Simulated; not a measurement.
The numbers below are computed, except where a source is named.
Species: neutral fermium. Configuration: [Rn] 5f11 6d1 7s2 (not the ground configuration).

Level of theory: Dirac Kohn-Sham, LDA (Slater exchange, Perdew-Wang correlation), spin-unpolarised, spherical densities, finite nucleus; open shells fill j = l - 1/2 first; Fermi nuclear charge, rms radius 5.89 fm (estimated from 0.836 A^(1/3) + 0.57 fm) (a radial shooting solver on a logarithmic mesh with Libxc functionals).

Energy parts (Ry):
part                        energy
total                  -69728.3571
kinetic                 89704.0495
electron-nucleus      -184028.3898
Hartree                 25683.1722
exchange-correlation    -1087.1890

Orbitals (lengths in bohr, moments of r in powers of bohr; r(max) is where P^2 peaks):
orbital  occ.  eigenvalue (Ry)    r(max)      <r^2>   <1/r>       <r^4>  small-component weight
1s1/2       2        -10439.77  0.006928  0.0002054   143.3   1.245e-07                1.55e-01
2s1/2       2        -2014.817   0.04257   0.002980   36.99  0.00001612                3.72e-02
2p1/2       2        -1952.216   0.02952   0.002006   37.08   8.915e-06                3.75e-02
2p3/2       4        -1522.985   0.03956   0.003161   25.11  0.00001969                3.05e-02
3s1/2       2        -521.9317    0.1208    0.01937   13.31   0.0005725                1.29e-02
3p1/2       2        -492.4947    0.1111    0.01720   13.25   0.0004755                1.29e-02
3p3/2       4        -391.4672    0.1308    0.02322   10.07   0.0008444                1.08e-02
3d3/2       4        -344.8168   0.09982    0.01723   9.976   0.0005223                1.07e-02
3d5/2       6        -325.3873    0.1049    0.01880   9.395   0.0006116                1.03e-02
4s1/2       2        -139.2864    0.2677    0.08830   5.715     0.01116                4.85e-03
4p1/2       2        -125.5263    0.2627    0.08696   5.614     0.01108                4.75e-03
4p3/2       4        -98.08174    0.3000     0.1127   4.520     0.01844                3.95e-03
4d3/2       4        -76.25408    0.2865     0.1097   4.351     0.01840                3.74e-03
4d5/2       6        -71.37993    0.2968     0.1175   4.145     0.02104                3.55e-03
4f5/2       6        -42.58760    0.2473     0.1062   3.908     0.01955                3.21e-03
4f7/2       8        -41.23337    0.2518     0.1098   3.831     0.02083                3.13e-03
5s1/2       2        -32.25834    0.5440     0.3599   2.601      0.1809                1.69e-03
5p1/2       2        -26.54370    0.5545     0.3828   2.492      0.2081                1.59e-03
5p3/2       4        -19.38448    0.6290     0.4972   2.071      0.3519                1.28e-03
5d3/2       4        -10.99492    0.6654     0.5999   1.853      0.5399                1.07e-03
5d5/2       6         -9.93423    0.6888     0.6469   1.769      0.6296                9.98e-04
6s1/2       2         -4.66538     1.138      1.734   1.086       4.345                4.14e-04
6p1/2       2         -2.94174     1.228      2.155  0.9656       6.987                3.33e-04
6p3/2       4         -1.81321     1.445      3.125  0.7787       15.08                2.29e-04
5f5/2       6         -0.76340    0.8139      1.392   1.257       4.303                5.42e-04
5f7/2       5         -0.61194    0.8311      1.508   1.217       5.276                5.13e-04
7s1/2       2         -0.36265     3.039      14.87  0.3473       351.5                4.36e-05
6d3/2       1         -0.15116     2.083      11.31  0.4396       284.9                6.94e-05
6d5/2       0         -0.10617     2.262      14.30  0.3949       470.1                5.52e-05

The highest occupied level is 6d3/2 at -2.057 eV. Summed over all electrons, <r^2> = 90.81 bohr^2, which gives a Langevin (diamagnetic) susceptibility term of -71.9 x 10^-6 cm^3/mol. The density falls to 0.001 e/bohr^3 at r = 5.07 bohr. The electron density at the nucleus is 1.212e+07 e/bohr^3.

The run behind this took 0.3 s (wall time) on one thread (processor not recorded).
